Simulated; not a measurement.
Trial structure: CH8Si3, drawn as C[Si](=[SiH2])[SiH3].

```xyz
12

Si    -1.7052    -1.0252    -0.4455
C      1.7140    -0.7017     0.4702
Si     0.0491     2.1903    -0.0151
Si     0.1216     0.1658     0.0306
H     -1.4366    -1.8870    -1.6061
H     -2.8146    -0.1113    -0.7557
H     -2.0606    -1.8571     0.7136
H      2.0299    -0.3988     1.4894
H      2.5005    -0.4213    -0.2601
H      1.5569    -1.7995     0.4421
H     -1.2073     2.8708    -0.3619
H      1.2524     2.9748     0.2985
```
Charge 0, spin multiplicity 1.

What does the optimisation end at, by B3LYP (VWN5)/def2-TZVP, restricted?

After 8 energy evaluations the energy has fallen by 0.287 eV and the intended bonds are there. The end point (Cs): saddle of order 2, 119i, 55i cm⁻¹. The lowest imaginary mode moves mainly H8, H9, H10. The symmetry of the start probably held the run here.
Displaced along the imaginary mode, the structure relaxes by a further 0.038 eV and now the bonds are those of the previous point (now against before: another conformation, H–Si–Si–Si torsions 13/22/108/133/179° against 0/120/180°). The end point (C1): minimum.

Final geometry:
```xyz
12

Si    -1.7077    -1.0643    -0.5471
C      1.7489    -0.7538     0.5063
Si     0.0566     2.3000    -0.0201
Si     0.1218     0.1611     0.2207
H     -1.3894    -1.8251    -1.7829
H     -2.8228    -0.1283    -0.8249
H     -2.1473    -2.0453     0.4784
H      2.5421    -0.0530     0.7699
H      2.0546    -1.3038    -0.3859
H      1.6423    -1.4705     1.3235
H     -1.2401     2.9888    -0.1825
H      1.1429     3.1939     0.4382
```

Another start of this set ends 0.094 eV lower at this level ([SiH2]=C([SiH3])[SiH3]; C2v). Bonds are judged by distance (1.2 times the sum of covalent radii, 1.32 for bridging hydrogen, 1.5 where pieces are held stiffly; atoms across a flat four-ring of two O, N, S or halogen bridges, and doubly bridged s-block atoms, are not joined).
